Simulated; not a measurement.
Reactions of C3H6ClN (`CN=CCCl`).

Gas-phase electronic energies from the program, PBE0-D4/def2-TZVP geometries. CCSD(T)/CBS is the MP2 limit (def2-TZVPP, def2-QZVPP) plus CCSD(T) − MP2 in def2-TZVPP, frozen cores. This one scheme is used for every species, atoms too. Double bonds are as drawn, so ΔE can hold a change between cis and trans. DFT in def2-TZVPP. B3LYP here is the variant with VWN-RPA as its local correlation; programs differ in this. Open shells (•) are unrestricted, without spin–orbit coupling. Spin–orbit coupling would lower the free atoms: a little for C, Cl. Elements past krypton have def2 core potentials. Bonds to Br, Ge, I are less sure, by a few kJ/mol each and by 10 to 20 or more in all where they break to atoms, as the def2 sets lack core-valence functions. Scalar relativity is left out up to krypton. Each species was taken in one conformer, which may not be the lowest.

```tsv
reaction	B3LYP-D4 (kcal/mol)	r2SCAN-D4 (kcal/mol)	ωB97X-V (kcal/mol)	MP2/CBS(def2) (kcal/mol)
`C/N=C\CCl` → 3 C• + Cl• + 6 H• + N•	1006.1	1004.8	1005.8	1018.6
`C/N=C\CCl` + `C#C` → `C#CCCl` + `C=NC`	-2.1	-1.9	-1.6	-1.3
`C/N=C\CCl` + NH₃ → `C/N=C\CN` + HCl	3.0	2.9	1.9	3.5
`C/N=C\CCl` + HI → `ClCI` + `C=NC`	5.3	6.0	6.2	3.4
`C/N=C\CCl` + H₂ → `C/C=N/C` + HCl	-24.6	-24.6	-25.1	-24.2
`C/N=C\CCl` + `[NH2][GeH2][Cl]` → `[CH3][GeH]([NH2])[Cl]` + `N=CCCl`	-16.9	-18.1	-17.8	-19.9
`C/N=C\CCl` → `CC(=N)CCl`	-12.3	-13.2	-13.4	-14.1
`C/N=C\CCl` → `[CH2]` (triplet) + `N=CCCl`	95.3	90.8	98.6	98.7
`C/N=C\CCl` + HBr → `C/N=C\Br` + `CCl`	-4.3	-5.3	-2.1	-3.6
`C/N=C\CCl` → `C/N=C(/C)Cl`	-14.5	-16.6	-13.5	-15.0
```

Task: Give the CCSD(T)/CBS values in the same order. (An estimate is asked.)

Result: the program gave: 1001.7, -1.0, 2.7, 4.4, -25.0, -19.0, -13.6, 95.8, -2.4, -13.4 kcal/mol.

Largest T1 diagnostic: 0.013, for `C#C`.

Wall-clock times of runs on species here (2 to 13 atoms): PBE0-D4/def2-TZVPP single point (20 runs), 0.05 to 3.9 s each on 2 to 4 threads; wB97X-V/def2-TZVPP single point (20 runs), 0.15 to 9.5 s each on 2 to 4 threads; CCSD(T)/def2-TZVPP single point (20 runs), 0.1 s to 3.3 min each on 2 to 4 threads, plus one NVIDIA H100 GPU for one of the runs; MP2/def2-QZVPP single point (11 runs), 4.9 to 39 s each on 2 to 4 threads. They ran on various AMD EPYC, Arm Neoverse and Intel Xeon processors (where recorded). Some hosts and some GPUs were shared, and the program was a development build.
